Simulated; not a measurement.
Question: Numerical settings for the bohrium ion Bh+, [Rn] 5f14 6d4 7s2. All-electron calculation, Dirac Kohn-Sham, PBE, spin-unpolarised, spherical densities, point nucleus; open shells are shared between the two j in proportion to 2j + 1. Program: a radial shooting solver on a logarithmic mesh with Libxc functionals. The defaults (mesh step 0.008 in ln r, mesh end at 40 bohr or more with all orbitals vanishing there, Anderson mixing 0.5 over 9 steps, residual threshold near 1e-9 with the energy settled to 1e-9 hartree or 1e-11 of itself, here a cap of 87 iterations) give E = -41884.976 hartree and 6d5/2 at -12.253 eV in 15 iterations. Run on one thread of a shared host, so times are rough (Arm Neoverse V1): 0.25 s of CPU time, 0.25 s wall, 15 iterations on 2686 mesh points. One setting is changed at a time: mesh step in ln r 0.012; mesh step in ln r 0.08; mesh step in ln r 0.02; mesh end (bohr) 20; mesh end (bohr) 3; residual threshold 0.001; residual threshold 0.01; mixing 2.5; linear mixing, mixing 0.2; linear mixing, mixing 0.8; mixing history 3; iteration cap 5. Which runs fail to converge, and which converge to a wrong energy?

Answer: Not converged within the cap: mesh step in ln r 0.08; linear mixing, mixing 0.2; linear mixing, mixing 0.8; iteration cap 5. Settled on a wrong energy, with an occupied level pushed above zero by the early mesh end: mesh end (bohr) 3 (+2.35 hartree). Apart from these: no run marked as converged misses the energy by more than 1 mhartree.
